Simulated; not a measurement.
`CO[CH](C)[AlH2]` + HCl → `[AlH2][Cl]` + `CCOC`  (ligand exchange at the Al–C bond)

Computed with an electronic-structure code on PBE0-D4/def2-TZVP structures; ΔE is electronic, products minus reactants. CCSD(T)/CBS is the MP2 limit (def2-TZVPP, def2-QZVPP) plus CCSD(T) − MP2 in def2-TZVPP, frozen cores. This one scheme is used for every species. Functionals use def2-TZVPP. HSE06 is defined as in plane-wave codes. Each species was taken in one conformer, which may not be the lowest.

| level | ΔE (eV) |
| --- | --- |
| PBE-D4 | -1.99 |
| r2SCANh-D4 | -2.15 |
| HSE06-D4 | -2.08 |
| B2PLYP | -2.18 |
| r2SCANh | -2.17 |
| BHLYP | -2.28 |
| CAM-B3LYP | -2.19 |
| SCS-MP2/def2-TZVPP | -2.17 |

Q: What does CCSD(T)/CBS give? (An estimate is asked.)

A: Computed: -2.12 eV. The listed levels differ from it by 0.13, -0.03, 0.04, -0.06, -0.05, -0.16, -0.07, -0.05 eV.

Largest T1 diagnostic among the species: 0.011.

From BLYP to BHLYP (50 % exact exchange), in def2-TZVPP and without D4, ΔE moves by −0.16 eV. The D4 term adds +0.09 eV with B3LYP and +0.05 eV with PBE0; it sums over pairs of atoms, weighted by their polarisabilities, and B3LYP, whose exchange is more repulsive, gets the larger term. In def2-TZVPP, CCSD(T) changes the Hartree–Fock value by +0.33 eV (the triples alone add +0.04 eV) and MP2 changes it by +0.29 eV.

B3LYP here is the variant with VWN-RPA as its local correlation; programs differ in this.

CCSD(T)/CBS has its own doubt, a few kJ/mol and more with outer-core shells, so smaller differences from it don't rank the levels.

Wall times of runs on species here (2 to 14 atoms): PBE-D4/def2-TZVPP single point (4 runs), 0.25 to 6 s each; CCSD(T)/def2-QZVPP single point (2 runs), 0.95 to 4.3 s each; PBE0-D4/def2-TZVP relaxation (4 runs), 0.65 to 31 s each; PBE0-D4/def2-TZVP vibrational analysis (4 runs), 1.5 s to 5.2 min each. They ran on 2 to 4 threads of Arm Neoverse V1 or Intel Xeon Platinum 8581C (where recorded). Some hosts were shared with other jobs. The program was a development build.
